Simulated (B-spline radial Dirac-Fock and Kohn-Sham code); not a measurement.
## Radiative decay of the 3d3/2 hole in Ra⁴⁺

System: Ra⁴⁺ in the configuration [Xe] 4f14 5d10 6s2 6p4.

Input file task.json (cfg lists n, l and occupation; rrms is the nuclear radius in fm):

```json
{"items": [{
  "Z": 88,
  "q": 4,
  "cfg": [[1, 0, 2], [2, 0, 2], [2, 1, 6], [3, 0, 2], [3, 1, 6], [3, 2, 10], [4, 0, 2], [4, 1, 6], [4, 2, 10], [4, 3, 14], [5, 0, 2], [5, 1, 6], [5, 2, 10], [6, 0, 2], [6, 1, 4]],
  "A": 226,
  "rrms": 5.7211,
  "do": ["binding", "quiet", "decay"],
  "holes": ["K", "L1", "L2", "L3", "M1", "M2", "M3", "M4", "M5", "N1", "N2", "N3", "N4", "N5", "N6", "N7"]
}]}
```

Command: `python xray_run.py task.json out`

Method: a relativistic independent-particle model: LDA orbitals of the hole state, radiative multipoles to third order, Auger rates from the Coulomb interaction with a continuum orbital, Dirac-Fock energies. Computed with a radial finite-basis atomic code.

```
       line  multipole  energy (eV)  rate (s⁻¹)  share (%)
Mζ2 (M4-N2)         E1       2186.4    7.96e+12       3.96
      M4-N3         E1       2365.7    7.53e+11      0.374
 Mβ (M4-N6)         E1       2963.6    1.90e+14       94.6
      M4-O2         E1       3052.1    1.74e+12      0.864
      M4-O3         E1            –    1.65e+11     0.0820
      M4-P2         E1       3238.2    2.18e+11      0.108
```

The listed lines hold 100.0 % of the radiative rate. A dash stands for an energy that rests on an unreliable hole state. The radiative width is 0.132 eV in the length form and 0.133 eV in the velocity form; the two differ because the transition energies are not eigenvalue differences of the potential that gave the orbitals.
